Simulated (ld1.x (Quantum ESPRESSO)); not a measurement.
# Building the PAW potential for antimony (Sb) (PBE, scalar-relativistic).

Sb (Z = 51), PAW, made with ld1.x (Quantum ESPRESSO) 7.5 (PBE, scalar-relativistic). Core [Kr] 4d10, reference 5s2 5p2 (charge +1). Waves: 5s (bound): rcut 1.50, rcutus 1.70 bohr; 5s channel at -1.1 Ry: rcut 1.50, rcutus 1.70 bohr; 5p (bound): rcut 2.25, rcutus 2.50 bohr; 5p channel at 0.55 Ry: rcut 2.25, rcutus 2.50 bohr; 5d channel at 0.4 Ry: rcut 2.15, rcutus 2.25 bohr; 5d channel at 1.15 Ry: rcut 2.15, rcutus 2.25 bohr. Local part: all-electron potential smoothed inside 1.95 bohr (lloc = -1). Core correction: Bessel-smoothed model core, default radius (core density twice the valence density). Augmentation charge: BESSEL, radius 1.30 bohr.

All-electron outer shells of the reference configuration (PBE, scalar-relativistic, ld1.x):

```
shell  level (eV)  outermost node (bohr)  outermost maximum (bohr)
   5s      -20.64                   0.95                      1.88
   5p      -11.99                   1.04                      2.24
```

(1) Is a potential produced?

Answers

(1) No. ld1.x (Quantum ESPRESSO) 7.5 stopped with "new_paw_hamiltonian: negative rho": the spherical valence density built from the smooth waves and the augmentation charge turned negative at some radius.

Timing: the run behind this lasted 0.17 s of wall time on one thread (processor not recorded).
